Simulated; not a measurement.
# Molecular dynamics of AlBCl$_{3}$H$_{3}$O

Input file:

```yaml
crystal:
  periodic: [false, false, false]
  atoms:
    - { symbol: Al, position_ang: [0.08274, -1.54651, 0.284113] }
    - { symbol: Cl, position_ang: [1.958797, -0.174173, 0.524425] }
    - { symbol: H, position_ang: [0.129508, -2.460342, -1.019891] }
    - { symbol: H, position_ang: [-0.573883, -1.887242, 1.686648] }
    - { symbol: B, position_ang: [0.009759, 1.343483, -0.00651] }
    - { symbol: O, position_ang: [-0.686795, 0.141054, -0.440757] }
    - { symbol: Cl, position_ang: [0.558781, 2.453248, -1.320223] }
    - { symbol: Cl, position_ang: [-0.393183, 1.976663, 1.623623] }
    - { symbol: H, position_ang: [-1.085625, 0.153918, -1.331428] }
magnetization:
  spin_polarized: true
basis:
  gaussian: { orbitals: "6-31G" }
hamiltonian:
  xc: b3lyp
md:
  timestep: 0.5
  n_steps: 200
  ensemble: nve
  temperature: 300.0
  initial_velocities: maxwell_boltzmann
  seed: 9578
```

Launched with:

```bash
$ dft run input.yaml --threads 2 --pin off --max-ram 3072MiB --backend cpu --events-out ev --progress --plain --runs-dir out
```

It starts at the highest image of a converged band, a first-order saddle point between two minima.

Output, in part (one step line in 4, the closing report, with atoms numbered from 0):

```
md step     0: t =     0.00 fs  T =   300.0 K  F+E_penalty+E_count = -46939.48326102 eV  E_kin = 0.271446 eV  conserved = -46939.21181502 eV  (26 SCF iters)
md step     4: t =     2.00 fs  T =   271.3 K  F+E_penalty+E_count = -46939.45699874 eV  E_kin = 0.245469 eV  conserved = -46939.21152986 eV  (23 SCF iters)
md step     8: t =     4.00 fs  T =   239.0 K  F+E_penalty+E_count = -46939.42775296 eV  E_kin = 0.216276 eV  conserved = -46939.21147701 eV  (23 SCF iters)
md step    12: t =     6.00 fs  T =   223.4 K  F+E_penalty+E_count = -46939.41363975 eV  E_kin = 0.202095 eV  conserved = -46939.21154467 eV  (23 SCF iters)
md step    16: t =     8.00 fs  T =   205.8 K  F+E_penalty+E_count = -46939.39785899 eV  E_kin = 0.186182 eV  conserved = -46939.21167711 eV  (22 SCF iters)
md step    20: t =    10.00 fs  T =   159.4 K  F+E_penalty+E_count = -46939.35577844 eV  E_kin = 0.144242 eV  conserved = -46939.21153673 eV  (23 SCF iters)
md step    24: t =    12.00 fs  T =   115.4 K  F+E_penalty+E_count = -46939.31574837 eV  E_kin = 0.104392 eV  conserved = -46939.21135672 eV  (23 SCF iters)
md step    28: t =    14.00 fs  T =   113.1 K  F+E_penalty+E_count = -46939.31380800 eV  E_kin = 0.102296 eV  conserved = -46939.21151182 eV  (23 SCF iters)
md step    32: t =    16.00 fs  T =   125.9 K  F+E_penalty+E_count = -46939.32548355 eV  E_kin = 0.113943 eV  conserved = -46939.21154022 eV  (23 SCF iters)
md step    36: t =    18.00 fs  T =   132.7 K  F+E_penalty+E_count = -46939.33179054 eV  E_kin = 0.120080 eV  conserved = -46939.21171023 eV  (23 SCF iters)
md step    40: t =    20.00 fs  T =   111.3 K  F+E_penalty+E_count = -46939.31212245 eV  E_kin = 0.100747 eV  conserved = -46939.21137536 eV  (23 SCF iters)
md step    44: t =    22.00 fs  T =   125.6 K  F+E_penalty+E_count = -46939.32511049 eV  E_kin = 0.113616 eV  conserved = -46939.21149437 eV  (23 SCF iters)
md step    48: t =    24.00 fs  T =   156.9 K  F+E_penalty+E_count = -46939.35362903 eV  E_kin = 0.141995 eV  conserved = -46939.21163420 eV  (23 SCF iters)
md step    52: t =    26.00 fs  T =   166.8 K  F+E_penalty+E_count = -46939.36263393 eV  E_kin = 0.150952 eV  conserved = -46939.21168145 eV  (23 SCF iters)
md step    56: t =    28.00 fs  T =   145.5 K  F+E_penalty+E_count = -46939.34317188 eV  E_kin = 0.131653 eV  conserved = -46939.21151938 eV  (23 SCF iters)
md step    60: t =    30.00 fs  T =   130.3 K  F+E_penalty+E_count = -46939.32924982 eV  E_kin = 0.117859 eV  conserved = -46939.21139032 eV  (24 SCF iters)
md step    64: t =    32.00 fs  T =   147.9 K  F+E_penalty+E_count = -46939.34540753 eV  E_kin = 0.133804 eV  conserved = -46939.21160359 eV  (23 SCF iters)
md step    68: t =    34.00 fs  T =   157.7 K  F+E_penalty+E_count = -46939.35428329 eV  E_kin = 0.142675 eV  conserved = -46939.21160876 eV  (24 SCF iters)
md step    72: t =    36.00 fs  T =   145.8 K  F+E_penalty+E_count = -46939.34356406 eV  E_kin = 0.131899 eV  conserved = -46939.21166467 eV  (24 SCF iters)
md step    76: t =    38.00 fs  T =   116.4 K  F+E_penalty+E_count = -46939.31663934 eV  E_kin = 0.105310 eV  conserved = -46939.21132940 eV  (23 SCF iters)
md step    80: t =    40.00 fs  T =   132.7 K  F+E_penalty+E_count = -46939.33163269 eV  E_kin = 0.120076 eV  conserved = -46939.21155676 eV  (23 SCF iters)
md step    84: t =    42.00 fs  T =   152.6 K  F+E_penalty+E_count = -46939.34971550 eV  E_kin = 0.138050 eV  conserved = -46939.21166516 eV  (23 SCF iters)
md step    88: t =    44.00 fs  T =   143.5 K  F+E_penalty+E_count = -46939.34145859 eV  E_kin = 0.129840 eV  conserved = -46939.21161873 eV  (23 SCF iters)
md step    92: t =    46.00 fs  T =   117.7 K  F+E_penalty+E_count = -46939.31794626 eV  E_kin = 0.106478 eV  conserved = -46939.21146777 eV  (23 SCF iters)
md step    96: t =    48.00 fs  T =   111.9 K  F+E_penalty+E_count = -46939.31268052 eV  E_kin = 0.101282 eV  conserved = -46939.21139900 eV  (22 SCF iters)
md step   100: t =    50.00 fs  T =   137.3 K  F+E_penalty+E_count = -46939.33593427 eV  E_kin = 0.124274 eV  conserved = -46939.21166022 eV  (24 SCF iters)
md step   104: t =    52.00 fs  T =   142.9 K  F+E_penalty+E_count = -46939.34085887 eV  E_kin = 0.129257 eV  conserved = -46939.21160217 eV  (23 SCF iters)
md step   108: t =    54.00 fs  T =   130.4 K  F+E_penalty+E_count = -46939.32958153 eV  E_kin = 0.118004 eV  conserved = -46939.21157740 eV  (23 SCF iters)
md step   112: t =    56.00 fs  T =   121.4 K  F+E_penalty+E_count = -46939.32120783 eV  E_kin = 0.109870 eV  conserved = -46939.21133821 eV  (23 SCF iters)
md step   116: t =    58.00 fs  T =   157.4 K  F+E_penalty+E_count = -46939.35407883 eV  E_kin = 0.142439 eV  conserved = -46939.21164016 eV  (24 SCF iters)
md step   120: t =    60.00 fs  T =   179.2 K  F+E_penalty+E_count = -46939.37381490 eV  E_kin = 0.162163 eV  conserved = -46939.21165172 eV  (24 SCF iters)
md step   124: t =    62.00 fs  T =   173.2 K  F+E_penalty+E_count = -46939.36832567 eV  E_kin = 0.156731 eV  conserved = -46939.21159491 eV  (23 SCF iters)
md step   128: t =    64.00 fs  T =   156.9 K  F+E_penalty+E_count = -46939.35347289 eV  E_kin = 0.141995 eV  conserved = -46939.21147749 eV  (24 SCF iters)
md step   132: t =    66.00 fs  T =   156.6 K  F+E_penalty+E_count = -46939.35317095 eV  E_kin = 0.141691 eV  conserved = -46939.21147950 eV  (23 SCF iters)
md step   136: t =    68.00 fs  T =   167.1 K  F+E_penalty+E_count = -46939.36290230 eV  E_kin = 0.151182 eV  conserved = -46939.21172007 eV  (23 SCF iters)
md step   140: t =    70.00 fs  T =   143.1 K  F+E_penalty+E_count = -46939.34109057 eV  E_kin = 0.129518 eV  conserved = -46939.21157228 eV  (23 SCF iters)
md step   144: t =    72.00 fs  T =   108.6 K  F+E_penalty+E_count = -46939.30974905 eV  E_kin = 0.098219 eV  conserved = -46939.21152997 eV  (22 SCF iters)
md step   148: t =    74.00 fs  T =    86.6 K  F+E_penalty+E_count = -46939.28970983 eV  E_kin = 0.078318 eV  conserved = -46939.21139194 eV  (22 SCF iters)
md step   152: t =    76.00 fs  T =    97.8 K  F+E_penalty+E_count = -46939.30015332 eV  E_kin = 0.088507 eV  conserved = -46939.21164591 eV  (23 SCF iters)
md step   156: t =    78.00 fs  T =    93.4 K  F+E_penalty+E_count = -46939.29609083 eV  E_kin = 0.084543 eV  conserved = -46939.21154761 eV  (24 SCF iters)
md step   160: t =    80.00 fs  T =    86.3 K  F+E_penalty+E_count = -46939.28956273 eV  E_kin = 0.078074 eV  conserved = -46939.21148830 eV  (23 SCF iters)
md step   164: t =    82.00 fs  T =    96.6 K  F+E_penalty+E_count = -46939.29880379 eV  E_kin = 0.087375 eV  conserved = -46939.21142850 eV  (22 SCF iters)
md step   168: t =    84.00 fs  T =   135.4 K  F+E_penalty+E_count = -46939.33398805 eV  E_kin = 0.122490 eV  conserved = -46939.21149804 eV  (27 SCF iters)
md step   172: t =    86.00 fs  T =   181.2 K  F+E_penalty+E_count = -46939.37571991 eV  E_kin = 0.163998 eV  conserved = -46939.21172196 eV  (23 SCF iters)
md step   176: t =    88.00 fs  T =   192.9 K  F+E_penalty+E_count = -46939.38606859 eV  E_kin = 0.174551 eV  conserved = -46939.21151765 eV  (23 SCF iters)
md step   180: t =    90.00 fs  T =   204.7 K  F+E_penalty+E_count = -46939.39677965 eV  E_kin = 0.185223 eV  conserved = -46939.21155617 eV  (23 SCF iters)
md step   184: t =    92.00 fs  T =   220.0 K  F+E_penalty+E_count = -46939.41057478 eV  E_kin = 0.199054 eV  conserved = -46939.21152093 eV  (23 SCF iters)
md step   188: t =    94.00 fs  T =   234.9 K  F+E_penalty+E_count = -46939.42423573 eV  E_kin = 0.212506 eV  conserved = -46939.21173020 eV  (23 SCF iters)
md step   192: t =    96.00 fs  T =   209.8 K  F+E_penalty+E_count = -46939.40142751 eV  E_kin = 0.189874 eV  conserved = -46939.21155305 eV  (28 SCF iters)
md step   196: t =    98.00 fs  T =   177.2 K  F+E_penalty+E_count = -46939.37181916 eV  E_kin = 0.160315 eV  conserved = -46939.21150430 eV  (23 SCF iters)
md step   200: t =   100.00 fs  T =   157.3 K  F+E_penalty+E_count = -46939.35380745 eV  E_kin = 0.142340 eV  conserved = -46939.21146726 eV  (28 SCF iters)
Total energy: -46939.35409491 eV, -1724.9894463511 hartree
Atom 0 at     0.066557    -1.535645     0.410238 Å, force    -0.226277    -0.320150    -0.126304 eV/Å
Atom 1 at     1.933733    -0.163296     0.411830 Å, force     0.224950     0.393943     0.144865 eV/Å
Atom 2 at     0.190512    -2.516546    -0.884651 Å, force    -0.199480     0.107074     0.512111 eV/Å
Atom 3 at    -0.466525    -1.643886     1.947625 Å, force     0.072327    -0.103848    -0.646437 eV/Å
Atom 4 at     0.054252     1.273298    -0.027955 Å, force     0.113604     0.696467     0.143966 eV/Å
Atom 5 at    -0.681497     0.093893    -0.479193 Å, force    -0.150089     0.154085    -0.212060 eV/Å
Atom 6 at     0.625654     2.501232    -1.281586 Å, force    -0.278088    -0.578193     0.249897 eV/Å
Atom 7 at    -0.442427     1.948206     1.615025 Å, force     0.194404    -0.350142    -0.494720 eV/Å
Atom 8 at    -1.120633     0.107872    -1.360264 Å, force     0.248650     0.000762     0.428683 eV/Å
Dipole moment:    -0.676291    -0.449242    -0.447470 e Å
```

All steps were run. The conserved energy stayed within 0.055 meV per atom of its start (net change 0.039 meV per atom), so the integration is sound. A run of 0.1 ps of so small a system gives no equilibrium averages. The orbitals were unrestricted but ended closed-shell. Limits of this set-up: no polarisation functions.

Between its relaxed ends the band would form Cl2–B5. These pairs go: Cl2–B5 2.53 → 2.41 Å. In the last frame they stand as before the step (other bonds may differ from the relaxed reactants and products). It ends as one piece, AlBCl3H3O. Pairs count as bonded within 1.25 times the sum of covalent radii (0.12 Å more for H–H).

Last frame:

```xyz
9
Properties=species:S:1:pos:R:3
Al 0.067 -1.536 0.410
Cl 1.934 -0.163 0.412
H 0.191 -2.517 -0.885
H -0.467 -1.644 1.948
B 0.054 1.273 -0.028
O -0.681 0.094 -0.479
Cl 0.626 2.501 -1.282
Cl -0.442 1.948 1.615
H -1.121 0.108 -1.360
```

Time of the run: 8.1 min on 2 threads of Intel(R) Xeon(R) 6975P-C (Granite Rapids) (shared host), peak memory 0.32 GiB.
